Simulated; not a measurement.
Program: an electronic-structure code.

The input (input.yaml):

```yaml
crystal:
  periodic: [false, false, false]
  atoms:
    - { symbol: Ge, position_ang: [0.310458, -0.048899, 0.002202] }
    - { symbol: O, position_ang: [0.5711, -0.035567, 1.757796] }
    - { symbol: H, position_ang: [-0.232328, -0.174487, 2.270202] }
    - { symbol: H, position_ang: [1.700158, 0.119761, -0.602871] }
    - { symbol: O, position_ang: [-0.637283, 1.362192, -0.51593] }
    - { symbol: H, position_ang: [-1.58829, 1.221894, -0.463954] }
    - { symbol: H, position_ang: [-0.445817, -1.333194, -0.406045] }
magnetization:
  spin_polarized: true
  initial_magnetization: 1
basis:
  gaussian: { orbitals: def2-SVP }
hamiltonian:
  xc: pbe0
  dispersion: d4
neb:
  order_check: false
  images: 7
  f_tol: 0.05
  max_iterations: 8
  optimiser: fire
  climbing: immediate
  final_atoms:
    - { symbol: Ge, position_ang: [0.03866769, -0.25080292, -0.87257848] }
    - { symbol: O, position_ang: [0.82839827, 0.17776219, 1.27357014] }
    - { symbol: H, position_ang: [0.65070751, -0.58629866, 1.83652737] }
    - { symbol: H, position_ang: [1.78876594, 0.27618487, 1.26284188] }
    - { symbol: O, position_ang: [-0.88248435, 1.29181099, -0.9824508] }
    - { symbol: H, position_ang: [-1.68071973, 1.29701225, -0.44413123] }
    - { symbol: H, position_ang: [-1.06533733, -1.09396873, -0.03237889] }
  initial_path:
    images:
      - { positions_ang: [[0.310458, -0.048899, 0.002202], [0.5711, -0.035567, 1.757796], [-0.232328, -0.174487, 2.270202], [1.700158, 0.119761, -0.602871], [-0.637283, 1.362192, -0.51593], [-1.58829, 1.221894, -0.463954], [-0.445817, -1.333194, -0.406045]] }
      - { positions_ang: [[0.23262034, -0.03655663, 0.00155276], [0.70847067, -0.02732065, 1.72314068], [-0.1212789, -0.20192858, 2.19228374], [1.70246463, 0.08964658, -0.35948504], [-0.68691824, 1.38314717, -0.53319428], [-1.63980139, 1.22041712, -0.54921712], [-0.51755911, -1.31570501, -0.43368075]] }
      - { positions_ang: [[0.15478268, -0.02421427, 0.00090353], [0.84584134, -0.0190743, 1.68848535], [-0.01022981, -0.22937016, 2.11436548], [1.70477126, 0.05953216, -0.11609907], [-0.73655347, 1.40410233, -0.55045856], [-1.69131279, 1.21894024, -0.63448024], [-0.58930121, -1.29821602, -0.46131649]] }
      - { positions_ang: [[0.07694502, -0.0118719, 0.00025429], [0.98321202, -0.01082794, 1.65383003], [0.10081929, -0.25681173, 2.03644723], [1.70707789, 0.02941774, 0.12728689], [-0.78618871, 1.4250575, -0.56772284], [-1.74282418, 1.21746337, -0.71974336], [-0.66104332, -1.28072703, -0.48895224]] }
      - { positions_ang: [[-0.00089264, 0.00047047, -0.00039495], [1.12058269, -0.00258159, 1.6191747], [0.21186838, -0.28425331, 1.95852897], [1.70938452, -0.00069668, 0.37067286], [-0.83582395, 1.44601267, -0.58498712], [-1.79433557, 1.21598649, -0.80500648], [-0.73278543, -1.26323804, -0.51658798]] }
      - { positions_ang: [[0.00899744, -0.06234788, -0.21844083], [1.04753658, 0.04250435, 1.53277356], [0.32157817, -0.35976465, 1.92802857], [1.72922987, 0.06852371, 0.59371511], [-0.84748905, 1.40746225, -0.68435304], [-1.76593161, 1.23624293, -0.71478767], [-0.8159234, -1.22092071, -0.39553571]] }
      - { positions_ang: [[0.01888752, -0.12516623, -0.43648672], [0.97449048, 0.0875903, 1.44637242], [0.43128795, -0.43527598, 1.89752817], [1.74907523, 0.1377441, 0.81675737], [-0.85915415, 1.36891183, -0.78371896], [-1.73752765, 1.25649937, -0.62456885], [-0.89906138, -1.17860339, -0.27448343]] }
      - { positions_ang: [[0.02877761, -0.18798458, -0.6545326], [0.90144437, 0.13267625, 1.35997128], [0.54099773, -0.51078732, 1.86702777], [1.76892058, 0.20696448, 1.03979963], [-0.87081925, 1.33036141, -0.88308488], [-1.70912369, 1.27675581, -0.53435004], [-0.98219935, -1.13628606, -0.15343116]] }
      - { positions_ang: [[0.03866769, -0.25080292, -0.87257848], [0.82839827, 0.17776219, 1.27357014], [0.65070751, -0.58629866, 1.83652737], [1.78876594, 0.27618487, 1.26284188], [-0.88248435, 1.29181099, -0.9824508], [-1.68071973, 1.29701225, -0.44413123], [-1.06533733, -1.09396873, -0.03237889]] }
```

Run as:

```bash
$ dft run input.yaml --threads 1 --pin off --max-ram 2048MiB --backend cpu --events-out ev --progress --plain --runs-dir out
```

Problem. Does this input run?

Solution. The program refused the input.

```
Error: a molecule whose nuclei and cores have a total charge of 52 cannot have a net charge of 0 together with 1 unpaired electrons
```

Timing: the PBE0-D4/def2-SVP path search behind this (7 atoms in its input) lasted 0.03 s of wall time on one thread of Arm Neoverse V1. The host was shared, and the program was a development build.
